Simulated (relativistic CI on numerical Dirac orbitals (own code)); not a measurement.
**Line list: Electric-dipole lines, Rg⁵⁴⁺**

Computed by Dirac-Coulomb-Breit CI, orbitals from a KLI potential per configuration, model QED (radiative potential, 1s self-energy scaled to tabulated hydrogen-like ionisation energies up to Z = 110 and extrapolated), unscaled Slater integrals (own radial code, finite nucleus).

Configurations in the expansion (outside the closed core [Ar] 3d10): 4s2.4p6.4d10.4f11, 4s2.4p6.4d9.4f12, 4s2.4p6.4d8.4f13, 4s2.4p6.4d10.4f10.5s, 4s2.4p6.4d10.4f9.5s2, 4s2.4p5.4d10.4f12, 4s2.4p6.4d10.4f10.5p, 4s2.4p6.4d10.4f9.5s.5p, 4s2.4p6.4d9.4f11.5s, 4s2.4p6.4d10.4f10.5d, 4s2.4p4.4d10.4f13, 4s2.4p6.4d9.4f10.5s2, 4s.4p6.4d10.4f12, 4s2.4p6.4d10.4f9.5p2, 4s2.4p5.4d9.4f13, 4s2.4p6.4d10.4f10.6s, 4p6.4d10.4f13, 4s.4p6.4d9.4f13, 4s.4p5.4d10.4f13, 4s.4p6.4d10.4f11.5s, 4p6.4d10.4f12.5s, 4p6.4d10.4f12.5p, 4p6.4d10.4f11.5s2. Levels of other configurations are missing.

```csv
λ vac (nm),Lower,Upper,A (s⁻¹),gf,Branching (%)
2.0483,4s2.4p6.4d10.4f11 2I°_13/2 [16],4s2.4p6.4d9.4f12 2H_11/2 [399],7.76e+12,5.86e+00,77.9
2.0515,4s2.4p6.4d10.4f11 4I°_13/2 [7],4s2.4p6.4d9.4f12 4H_11/2 [375],3.81e+12,2.88e+00,47.8
2.0577,4s2.4p6.4d10.4f11 2I°_11/2 [17],4s2.4p6.4d9.4f12 2G_9/2 [397],5.53e+12,3.51e+00,61.8
2.0645,4s2.4p6.4d10.4f11 2K°_15/2 [11],4s2.4p6.4d9.4f12 2I_13/2 [382],6.59e+12,5.90e+00,69.8
2.0760,4s2.4p6.4d10.4f11 4G°_11/2 [9],4s2.4p6.4d9.4f12 4H_11/2 [375],2.60e+12,2.01e+00,32.6
2.3436,4s2.4p6.4d10.4f11 4I°_15/2 [1],4s2.4p6.4d9.4f12 4H_13/2 [121],7.96e+12,9.18e+00,95.3
2.3525,4s2.4p6.4d10.4f11 2H°_11/2 [3],4s2.4p6.4d9.4f12 2G_9/2 [126],5.95e+12,4.93e+00,86.3
2.3699,4s2.4p6.4d10.4f11 2H°_9/2 [8],4s2.4p6.4d9.4f12 2G_7/2 [219],2.83e+12,1.90e+00,50.1
2.3771,4s2.4p6.4d10.4f11 4I°_13/2 [7],4s2.4p6.4d9.4f12 4H_11/2 [195],4.26e+12,4.33e+00,72.9
2.3775,4s2.4p6.4d10.4f11 4G°_9/2 [13],4s2.4p6.4d9.4f12 4F_7/2 [230],3.96e+12,2.69e+00,70.3
2.3787,4s2.4p6.4d10.4f11 4G°_11/2 [9],4s2.4p6.4d9.4f12 4F_9/2 [217],3.63e+12,3.08e+00,70.3
2.3800,4s2.4p6.4d10.4f11 2G°_9/2 [2],4s2.4p6.4d9.4f12 2F_7/2 [113],5.49e+12,3.73e+00,92.4
2.3811,4s2.4p6.4d10.4f11 2F°_7/2 [6],4s2.4p6.4d9.4f12 2D_5/2 [141],5.10e+12,2.60e+00,79.3
2.3882,4s2.4p6.4d10.4f11 2D°_5/2 [5],4s2.4p6.4d9.4f12 2P_3/2 [128],4.51e+12,1.54e+00,72.8
2.3913,4s2.4p6.4d10.4f11 2K°_15/2 [11],4s2.4p6.4d9.4f12 2I_13/2 [209],4.23e+12,5.08e+00,72.8
2.4011,4s2.4p6.4d10.4f11 2I°_13/2 [16],4s2.4p6.4d9.4f12 2I_11/2 [225],2.59e+12,2.69e+00,55.3
2.4139,4s2.4p6.4d10.4f11 2G°_9/2 [2],4s2.4p6.4d9.4f12 2G_9/2 [97],4.10e+12,3.58e+00,90.2
2.4229,4s2.4p6.4d10.4f11 2F°_7/2 [6],4s2.4p6.4d9.4f12 2F_7/2 [125],2.92e+12,2.05e+00,77.0
2.4505,4s2.4p6.4d10.4f11 2H°_11/2 [3],4s2.4p6.4d9.4f12 2H_11/2 [85],3.33e+12,3.60e+00,94.7
2.4568,4s2.4p6.4d10.4f11 4I°_15/2 [1],4s2.4p6.4d9.4f12 4I_15/2 [63],2.74e+12,3.97e+00,97.3
```

Terms are leading LS components. Brackets give the number of a level in order of energy, since labels repeat. The list gives strong lines, with weight on those to low levels, without lines whose two gauges differ by over a factor of 2.5, among the lowest 400 of 9927 levels, so that lines to higher ones, which can be the strongest, are missing. Levels whose partners in the same complex of configurations lie outside the list can be far off, and so can their lines. Rates are taken at the computed energies, electric ones in the length gauge.

At this charge energies of transitions that change n are usually good to better than 1 %, and those within a shell (Δn = 0) to a few per cent.

LS names give the leading component of a level, which can be under half, so a name can repeat, a term be missing and a line seem to break the LS rules.

The calculation behind this took 15 s (wall time) on one thread (processor not recorded).
